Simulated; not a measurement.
Values are calculated unless marked as measured or tabulated.
Species: Sg IV. Configuration: [Rn] 5f14 6d3 (the NIST ground configuration). Code: a radial shooting solver on a logarithmic mesh with Libxc functionals. Model: scalar-relativistic Kohn-Sham, exchange-only LDA, spin-polarised, spherical densities, point nucleus; open shells are filled with parallel spins first (spin-orbit coupling, left out, can overturn this in heavy ions).

X-ray form factor f0, the Fourier transform of the density (f0(0) = 103):

| sin(theta)/lambda (1/angstrom) | f0 (electrons) |
|---|---|
| 0.05 | 102.061 |
| 0.1 | 99.427 |
| 0.15 | 95.553 |
| 0.2 | 90.967 |
| 0.25 | 86.113 |
| 0.3 | 81.293 |
| 0.4 | 72.381 |
| 0.5 | 64.784 |
| 0.6 | 58.459 |
| 0.8 | 48.761 |
| 1 | 41.774 |
| 1.25 | 35.367 |
| 1.5 | 30.382 |
| 2 | 22.538 |

The run behind this needed 0.43 s (wall time) on one thread (processor not recorded).
